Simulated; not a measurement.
A nudged elastic band was laid between two geometries of C2H4AlCl (8 atoms, charge 0, multiplicity 1).

The calculation used an electronic-structure code, RKS PBE/6-31G.

- movable images: 7
- climbing image: yes
- spring: 5.0 eV/Å²
- optimiser: quadratic models (default)
- start path: through a guess of the saddle point
- force threshold: 0.05 eV/Å
- iteration limit: 60
- end points: relaxed

First end point:

```xyz
8
Properties=species:S:1:pos:R:3
C -0.372 1.337 -0.319
C 0.457 0.498 0.350
Al 0.316 -1.449 0.242
Cl -1.308 -2.216 -1.062
H -1.177 0.967 -0.966
H -0.284 2.430 -0.251
H 1.244 0.937 0.982
H 1.217 -2.561 0.969
```

Last end point:

```xyz
8
Properties=species:S:1:pos:R:3
C -0.372 1.339 -0.319
C 0.456 0.497 0.349
Al 0.315 -1.450 0.241
Cl -1.308 -2.220 -1.062
H -0.281 2.431 -0.250
H -1.179 0.972 -0.966
H 1.244 0.934 0.980
H 1.217 -2.560 0.970
```

Problem. What changes between the two ends?

Solution. No bond is made or broken. The dihedral H6–C1–C2–Al3 goes from 180 to 0°. The two ends are copies of one structure, up to a mirror image or an exchange of like atoms.

Problem. What energy profile does the band end with?

Solution. It converged. The highest image is number 4 of 0 to 8, 66.7 kcal/mol above the ends, which have the same energy within 2 meV. Neighbouring images differ by up to 1.5 eV, so the band resolves the path poorly. A vibrational analysis at the climbing image gives one clearly imaginary mode, 2416i cm⁻¹: a first-order saddle point. Limits of this set-up: no polarisation functions.

| image | path coordinate (Å) | energy (kcal/mol) | dihedral H6–C1–C2–Al3 (°) |
| --- | --- | --- | --- |
| 0 | 0.00 | 0.0 | 180 |
| 1 | 0.56 | 2.2 | -161 |
| 2 | 1.13 | 10.9 | -133 |
| 3 | 1.69 | 31.2 | -105 |
| 4 | 2.25 | 66.7 | -89 |
| 5 | 2.83 | 31.3 | -73 |
| 6 | 3.40 | 10.9 | -45 |
| 7 | 3.98 | 2.1 | -17 |
| 8 | 4.55 | 0.0 | 0 |

Problem. What is the geometry of the highest image?

Solution. 
```xyz
8
Properties=species:S:1:pos:R:3:forces:R:3
C -0.394 1.319 -0.290 0.01 0.01 -0.03
C 0.438 0.555 0.466 -0.01 0.00 0.04
Al 0.291 -1.341 0.160 0.00 0.00 -0.02
Cl -1.095 -2.140 -1.378 0.00 0.00 0.00
H -1.450 1.540 -0.022 0.00 0.00 0.00
H -0.120 1.712 -1.293 -0.01 -0.01 0.00
H 1.164 0.569 1.276 0.01 0.01 -0.01
H 1.258 -2.273 1.025 0.00 0.00 0.00
```

The run took 6.4 min on 1 thread of Arm Neoverse V2, on a shared host, peak memory 0.22 GiB.
